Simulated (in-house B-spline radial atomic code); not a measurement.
## Removing one electron from Ac53+

Closed shell [Ar] 3d10 4s2 4p6. Computed with a B-spline radial code for spherical atoms: Koopmans values of Dirac-Hartree-Fock plus a diagonal self-energy, in second order or with its direct term screened (direct RPA, with the hole-particle interaction, or full time-dependent Hartree-Fock), linearised in energy; no-pair Dirac-Coulomb Hamiltonian, finite nucleus. Shifts add to the Koopmans value (the ΔSCF shift is orbital relaxation alone); the final value takes TDHF screening with Breit and QED.

Command:
```bash
python run_mb.py task.json out
```
Settings (nuclear radius in fm, box in bohr, cutoff in hartree):
```
basis_form          2
Z                   89
core_configuration  [Ar] 3d10 4s2 4p6
rms_radius          5.66974
mass_number         227
speed_of_light      137.036
box_radius          2.435
lmax                7
intervals           56
virtual_cutoff      31684.0
```

Run time, properties included: 39 s on 1 thread of Arm Neoverse N1, on a shared host.

Energies in eV:

```
subshell  Koopmans  ΔSCF shift  second order  direct RPA  hole-particle  TDHF  Breit + QED  final
   4p3/2   3268.74      -0.676             ?           ?              ?     ?            ?      ?
```

**Question.** What does the self-energy do to 4p3/2?

**Answer.** It shifts the removal energy by 1.809 eV in second order, 1.466 with direct RPA, 1.558 with the hole-particle term and 1.624 with TDHF screening (quasi-particle weight 0.995); Breit and QED add -3.617 eV. The final value is 3266.75 eV, against 3264 ± 5 eV (NIST, tabulated theory).
